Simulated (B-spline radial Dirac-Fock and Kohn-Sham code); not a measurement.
**The L3 (2p3/2) hole of radon ions: width and yield against charge**

Method: a relativistic independent-particle model: LDA orbitals of the hole state, radiative multipoles to third order, Auger rates from the Coulomb interaction with a continuum orbital, Dirac-Fock energies. Computed with a B-spline atomic structure program. Tabulated ground configurations, configuration averages; single configurations, so decays that open only by mixing (as 1s 2s² with 1s 2p² in Be-like ions) are missing and such tiny yields are far too low.

```
 ion           configuration  radiative (eV)  non-radiative (eV)  yield
  Rn  [Xe] 4f14 5d10 6s2 6p6            2.59                4.24  0.379
 Rn⁺  [Xe] 4f14 5d10 6s2 6p5            2.59                4.24  0.380
Rn²⁺  [Xe] 4f14 5d10 6s2 6p4            2.59                4.24  0.380
Rn³⁺  [Xe] 4f14 5d10 6s2 6p3            2.60                4.24  0.380
Rn⁴⁺  [Xe] 4f14 5d10 6s2 6p2            2.60                4.24  0.380
Rn⁵⁺  [Xe] 4f14 5d10 6s2 6p1            2.60                4.24  0.380
Rn⁶⁺      [Xe] 4f14 5d10 6s2            2.60                4.24  0.380
Rn⁷⁺      [Xe] 4f14 5d10 6s1            2.60                4.24  0.380
```
